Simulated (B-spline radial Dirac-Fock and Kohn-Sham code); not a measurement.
**The Ac atom: differential elastic cross section for electrons at 5 keV**

Level of theory: relativistic (Dirac) partial waves in the static field of the Dirac-Fock atom with Furness-McCarthy exchange, without polarisation or absorption potentials; a radial B-spline solver.

```
θ (°)  dσ/dΩ (a₀²/sr)  Sherman function
    0             835             0.000
    1             631             0.000
    2             328             0.000
    3             160             0.000
    5            48.8             0.000
    7            19.3             0.000
   10            6.73            -0.001
   15            2.03            -0.004
   20           0.908            -0.006
   25           0.485             0.000
   30           0.289             0.016
   40           0.131             0.045
   50          0.0711             0.002
   60          0.0462            -0.102
   70          0.0368            -0.128
   80          0.0324            -0.025
   90          0.0274             0.130
  100          0.0200             0.275
  110          0.0124             0.328
  120         0.00911             0.017
  130          0.0145            -0.304
  140          0.0302            -0.260
  150          0.0538            -0.168
  160          0.0793            -0.098
  170          0.0988            -0.045
  180           0.106             0.000
```

**Question.** What integrated cross sections go with this distribution?

**Answer.** The total elastic cross section is 7.06 a₀², the first transport cross section 0.481 a₀² and the second, weighted with (3/2) sin²θ, 0.595 a₀². The mean deflection is ⟨1 − cos θ⟩ = 0.0681, and 2.4 % of the collisions scatter beyond 90°.

On this grid of angles the cross section has a minimum near 120°.

Phase shifts modulo π (rad) for κ = −1 to −5: -0.606, 0.573, -0.992, 0.871, -0.080.

Values without a named source are computed, but for edge energies of neutral atoms, which are taken from tables.
